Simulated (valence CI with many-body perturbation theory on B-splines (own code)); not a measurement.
The numbers below are computed, except where a source is named.
Sensitivity of CI+MBPT for Rn²³⁺

Method: relativistic CI+MBPT: three valence electrons over a frozen Dirac-Fock core [Kr] 4d10 4f14, radial functions for each j: 6 s, 6 p, 5 d, 3 f, 1 g, with the one-electron correlation potential Σ1, the two-electron term Σ2, the three-electron term Σ3, Breit, model QED; selected CI, second order for the rest, scaled by the run's own slope (own B-spline code, finite nucleus).

No measured levels were compared; by estimate levels hold to about 250 cm⁻¹ or 0.2 % of their energy and the worst to 1 %, as in measured heavy ions of charge 2 to 7. The list stops below the first excitations out of the core.

The reference run has the lowest level (5s^2 5p1/2) J=1/2 and an ionisation energy of 662.445 eV. Its largest variational space holds 1798 state functions.

Levels are named by their leading jj configuration (3d3/2^4 stands for four electrons in 3d with j = 3/2), which in mixed levels can hold well under half, so a name can repeat and another be missing.

Changed runs:
A. cutoff of virtual states (hartree) 14792 → 4560
B. highest l with Σ1, explicit Σ2 and valence Breit (higher l get mean screening factors) 3 → 0
C. hole-hole ladder in Σ2 on → off
D. start configuration 5s2 5p1 → 5s2 6p1 (bad on purpose)

Excitation energies of the reference run in cm⁻¹, and shifts in cm⁻¹:

```csv
Level,Reference,A,B,C
(5s^2 5p3/2) J=3/2,352575,-15,-4570,-29
(5s 5p1/2^2) J=1/2,437221,+10,+3528,-61
(5s 5p1/2 5p3/2) J=3/2,735768,-4.7,-5300,-191
(5s 5p1/2 5p3/2) J=5/2,771322,-5.1,-2534,-139
Ionisation energy (eV),662.445,-0.0045,+2.604,-0.015
```

Run D: It gave no result: the start configuration must fill the lowest shells above the core. The program said: "6p is not the lowest shell of its kind above the core".

Run times: 4 of the runs behind this took 43 to 84 s of wall time each, on one thread of AMD EPYC 7R43 (Zen 3). The hosts were shared, so the times are rough.
